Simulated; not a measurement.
Program: an electronic-structure code.

The input (input.yaml):

```yaml
crystal:
  periodic: [false, false, false]
  atoms:
    - { symbol: B, position_ang: [-0.072873, 0.183816, 0.099881] }
    - { symbol: "N", position_ang: [0.032928, -0.173755, 1.450417] }
    - { symbol: H, position_ang: [-0.726079, -0.578185, 1.973878] }
    - { symbol: H, position_ang: [0.882549, -0.045359, 1.978863] }
    - { symbol: F, position_ang: [1.020441, 0.715902, -0.483272] }
    - { symbol: C, position_ang: [-1.381753, 0.00188, -0.753521] }
    - { symbol: H, position_ang: [-2.210865, -0.448952, -0.198268] }
    - { symbol: H, position_ang: [-1.723375, 0.970019, -1.141813] }
    - { symbol: H, position_ang: [-1.182974, -0.625365, -1.631864] }
basis:
  gaussian: { orbitals: "6-31G*" }
hamiltonian:
  xc: pbe0
md:
  timestep: 0.5
  n_steps: 25
  ensemble: nvt
  temperature: 1000.0
  initial_velocities: maxwell_boltzmann
  seed: 325352
  masses: [{ species: H, mass: 3.016 }]
```

Command:

```bash
$ dft run input.yaml --threads 1 --pin off --max-ram 2048MiB --backend cpu --events-out ev --progress --plain --runs-dir out
```

Task: Does this input run?

Result: The input was rejected before any iteration.

```
Error: YAML parse error: error: line 20 column 13: unknown variant `nvt`, expected one of nve, nve_milne, nvt_langevin, nvt_nose_hoover, npt_langevin
  --> <input>:20:13
   |
18 |   timestep: 0.5
19 |   n_steps: 25
20 |   ensemble: nvt
   |             ^ unknown variant `nvt`, expected one of nve, nve_milne, nvt_langevin, nvt_nose_hoover, npt_langevin
21 |   temperature: 1000.0
22 |   initial_velocities: maxwell_boltzmann
```

Timing: the PBE0/6-31G* dynamics run behind this (9 atoms in its input) lasted 0.02 s of wall time on one thread of Arm Neoverse V1. The host was shared, and the program was a development build.
